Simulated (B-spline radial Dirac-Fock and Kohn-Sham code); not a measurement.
**X-ray lines that fill the 3d5/2 vacancy in Rn²⁺**

System: radon as Rn²⁺ in the configuration [Xe] 4f14 5d10 6s2 6p4, inside a Watson sphere of charge -2 and radius 2.4 Å (a model of the Madelung potential; inside it an electron's potential energy is raised by 12.0 eV).

The run's input, task.json:

```json
{"items": [{
  "Z": 86,
  "q": 2,
  "cfg": [[1, 0, 2], [2, 0, 2], [2, 1, 6], [3, 0, 2], [3, 1, 6], [3, 2, 10], [4, 0, 2], [4, 1, 6], [4, 2, 10], [4, 3, 14], [5, 0, 2], [5, 1, 6], [5, 2, 10], [6, 0, 2], [6, 1, 4]],
  "A": 222,
  "rrms": 5.6915,
  "watson": [-2, 2.4],
  "do": ["binding", "quiet", "decay"],
  "holes": ["K", "L1", "L2", "L3", "M1", "M2", "M3", "M4", "M5", "N1", "N2", "N3", "N4", "N5", "N6", "N7"]
}]}
```

Launch: `python xray_run.py task.json out`

The computed values come from a radial finite-basis atomic code: independent-particle radiative and Coulomb Auger rates from relativistic LDA hole-state orbitals, with Dirac-Fock energies.

| line | multipole | energy (eV) | rate (s⁻¹) | share (%) |
| --- | --- | --- | --- | --- |
| Mζ1 | E1 | 2089.2 | 4.71e+12 | 2.92 |
| Mα2 | E1 | 2656.7 | 7.55e+12 | 4.69 |
| Mα1 | E1 | 2663.5 | 1.48e+14 | 91.7 |
| M5-O3 | E1 | – | 9.80e+11 | 0.608 |
| M5-P3 | E1 | 2887.0 | 9.99e+10 | 0.0620 |

The listed lines hold 100.0 % of the radiative rate. A dash stands for an energy that rests on an unreliable hole state. The radiative width is 0.106 eV in the length form and 0.106 eV in the velocity form; the two differ because the transition energies are not eigenvalue differences of the potential that gave the orbitals.
